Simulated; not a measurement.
Neutral lawrencium, 103 electrons, occupied as [Rn] 5f14 7s2 7p1. Method: scalar-relativistic Kohn-Sham, exchange-only PBE, spin-polarised, spherical densities, point nucleus; open shells are filled with parallel spins first (spin-orbit coupling, left out, can overturn this in heavy ions); computed with a radial shooting solver on a logarithmic mesh with Libxc functionals.

X-ray form factor f0, the Fourier transform of the density (f0(0) = 103):

| sin(theta)/lambda (1/angstrom) | f0 (electrons) |
|---|---|
| 0.05 | 101.238 |
| 0.1 | 97.476 |
| 0.15 | 93.090 |
| 0.2 | 88.415 |
| 0.25 | 83.613 |
| 0.3 | 78.852 |
| 0.4 | 70.030 |
| 0.5 | 62.575 |
| 0.6 | 56.453 |
| 0.8 | 47.170 |
| 1 | 40.462 |
| 1.25 | 34.187 |
| 1.5 | 29.183 |
| 2 | 21.379 |

Cost: the calculation behind this took 0.43 s of wall time on one thread (processor not recorded).
